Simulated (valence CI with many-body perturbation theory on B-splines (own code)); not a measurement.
From CI to CI+MBPT in Og CXIII

Computed by valence CI with perturbative core correlation (CI+MBPT): four valence electrons over a frozen Dirac-Fock core [He], radial functions for each j: 11 s, 11 p, 9 d, 7 f, 5 g, 2 h, 1 i, with the one-electron correlation potential Σ1, the two-electron term Σ2, the three-electron term Σ3, Breit, model QED; selected CI, second order for the rest (own B-spline code, finite nucleus).

No measured spectrum was set against this ion. As an estimate, large intervals hold to a few tenths of a per cent, small ones and those within an open d or f shell to about a per cent. Among the levels kept, up to 300 cm⁻¹ of a level comes from second order outside the variational space, and about a tenth of that is noise between levels of different J, which matters for small intervals. The start configuration was taken from a lighter ion of the sequence.

Each rung adds one term. CI alone is the Dirac-Coulomb CI over the frozen core; QED comes last and gives the full result, which names the levels. Energies are above (2s^2 2p1/2^2) J=0 on the same rung, in eV. A blank means that the level has no clear partner on that rung.

Levels are named by their leading jj configuration (3d3/2^4 stands for four electrons in 3d with j = 3/2), which in mixed levels can hold well under half, so a name can repeat and another be missing. Letters in brackets count levels of one name in rising energy.

```tsv
Level	CI alone
(2s^2 2p1/2 2p3/2) J=1	15473
(2s^2 2p1/2 2p3/2) J=2	15512
(2s 2p1/2^2 2p3/2) J=2	15896
(2s 2p1/2^2 2p3/2) J=1	16057
(2s^2 2p3/2^2) J=2	31121
(2s^2 2p3/2^2) J=0	31213
(2s 2p1/2 2p3/2^2) J=2 [a]	31354
(2s 2p1/2 2p3/2^2) J=3	31448
(2s 2p1/2 2p3/2^2) J=0	31528
(2s 2p1/2 2p3/2^2) J=2 [b]	31621
(2p1/2^2 2p3/2^2) J=2	32042
(2p1/2^2 2p3/2^2) J=0	32135
(2s^2 2p1/2 3s) J=0	36282
(2s^2 2p1/2 3s) J=1	36293
(2s^2 2p1/2 3p1/2) J=1	36394
(2s^2 2p1/2 3p1/2) J=0	36514
```

Task: What do these energies become with core correlation, Breit and QED?

Result: (2s^2 2p1/2 2p3/2) J=1 15253 (-219.8); (2s^2 2p1/2 2p3/2) J=2 15258 (-254.2); (2s 2p1/2^2 2p3/2) J=2 15687 (-208.5); (2s 2p1/2^2 2p3/2) J=1 15871 (-185.7); (2s^2 2p3/2^2) J=2 30698 (-422.7); (2s^2 2p3/2^2) J=0 30831 (-382.5); (2s 2p1/2 2p3/2^2) J=2 [a] 30947 (-407.0); (2s 2p1/2 2p3/2^2) J=3 30974 (-474.5); (2s 2p1/2 2p3/2^2) J=0 31163 (-364.9); (2s 2p1/2 2p3/2^2) J=2 [b] 31191 (-429.7); (2p1/2^2 2p3/2^2) J=2 31665 (-377.1); (2p1/2^2 2p3/2^2) J=0 31798 (-336.9); (2s^2 2p1/2 3s) J=0 36047 (-234.7); (2s^2 2p1/2 3s) J=1 36047 (-245.9); (2s^2 2p1/2 3p1/2) J=1 36148 (-245.5); (2s^2 2p1/2 3p1/2) J=0 36293 (-221.1).

Task: How does the ionisation energy move along the ladder, and which term matters most?

Result: CI alone 61713, + Σ1 61714, + Σ2 61715, + Σ3 61714, + Breit 61440, + QED 61402 eV. The largest step is Breit, -274 eV.

The calculation behind this took 2.8 min of wall time on one thread of Arm Neoverse V1. The host was shared, so the time is rough.
